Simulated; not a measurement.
A made-up structure of CH$_{2}$ClFSi, closed shell:

```
6
angstrom
C -0.1891 0.9809 0.1316
Si 0.1954 -0.6440 -0.0291
F 1.3832 -1.3727 0.7153
Cl -0.7464 -1.9986 -1.1781
H 0.2712 -0.3339 1.3546
H -1.0222 1.3983 -0.4176
```

It is relaxed with PBE-D4/def2-SVP and then PBE0-D4/def2-TZVP. Atoms count as bonded within 1.22 times the sum of their covalent radii (H–H: 0.88 Å). The end point is not checked to be a true minimum.

(1) Does its bonding change? (Judge from chemistry; the calculation decides.)

## Answers

(1) By the calculation: Yes. Formed: C1–H5; broken: Si2–H5.

Where it ends: The first stage lowers the energy by 5.01 eV in 16 steps. It ends as CH₂ClFSi ([CH2][Si]([F])[Cl]):
C1  (-0.275, 0.586, 0.432)
Si2  (0.219, -0.938, -0.064)
F3  (1.409, -1.758, 0.575)
Cl4  (-0.573, -2.040, -1.548)
H5  (0.216, 1.103, 1.245)
H6  (-1.103, 1.076, -0.063)
(Å)

Labels in which every atom is bracketed show which atoms are joined, not bond orders.

For scale, one of the runs: PBE0-D4/def2-TZVP relaxation, 148 basis functions, launched by `dft run in.yaml --threads 2 --pin off --events-out ev --progress --plain --max-ram 4352MiB`. Hardware: 2 CPU threads of an Intel Xeon Platinum 8175M, shared host. Wall time about 35 s.
